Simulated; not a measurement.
`BC[SiH](N)F` + `N[SiH](N)O` → `N[Si@H](O)N[Si@@H](N)F` + `BC`  (ligand exchange at the Si–C bond)

Computed with an electronic-structure code on PBE0-D4/def2-TZVP structures; ΔE is electronic, products minus reactants. CBS: MP2 limit from def2 TZ/QZ plus the TZ coupled-cluster correction, frozen cores. This one scheme is used for every species. Functionals use def2-TZVPP. B3LYP here is the variant with VWN-RPA as its local correlation; programs differ in this. Each species was taken in one conformer, which may not be the lowest.

```json
{"level": "PBE-D4", "ΔE (kJ/mol)": "-63.2"}
{"level": "B3LYP-D4", "ΔE (kJ/mol)": "-71.2"}
{"level": "r2SCAN", "ΔE (kJ/mol)": "-66.4"}
{"level": "HF/def2-TZVPP", "ΔE (kJ/mol)": "-68.5"}
{"level": "MP2/def2-TZVPP", "ΔE (kJ/mol)": "-68.2"}
{"level": "HF/def2-QZVPP", "ΔE (kJ/mol)": "-68.5"}
{"level": "MP2/def2-QZVPP", "ΔE (kJ/mol)": "-67.2"}
{"level": "MP2/CBS(def2)", "ΔE (kJ/mol)": "-66.5"}
```

Q: What does CCSD(T)/CBS give? (An estimate is asked.)

A: the program gave: -66.7 kJ/mol. The listed levels differ from it by 3.5, -4.5, 0.3, -1.8, -1.5, -1.8, -0.5, 0.2 kJ/mol.

Largest T1 diagnostic among the species: 0.011.

The D4 term adds −7.1 kJ/mol with B3LYP and −4.2 kJ/mol with PBE0; it sums over pairs of atoms, weighted by their polarisabilities, and B3LYP, whose exchange is more repulsive, gets the larger term.

CCSD(T)/CBS has its own doubt, a few kJ/mol and more with outer-core shells, so smaller differences from it don't rank the levels.

Wall times of runs on species here (7 to 15 atoms): PBE0-D4/def2-TZVPP single point (4 runs), 1.3 to 3.6 s each on 2 to 4 threads, plus one NVIDIA H100 GPU for one of the runs; PBE0-D4/def2-TZVP vibrational analysis (3 runs), 38 s to 2.7 min each on 2 to 4 threads. They ran on AMD EPYC 7R13 or Intel Xeon 6975P-C (where recorded). Some hosts and some GPUs were shared, and the program was a development build.
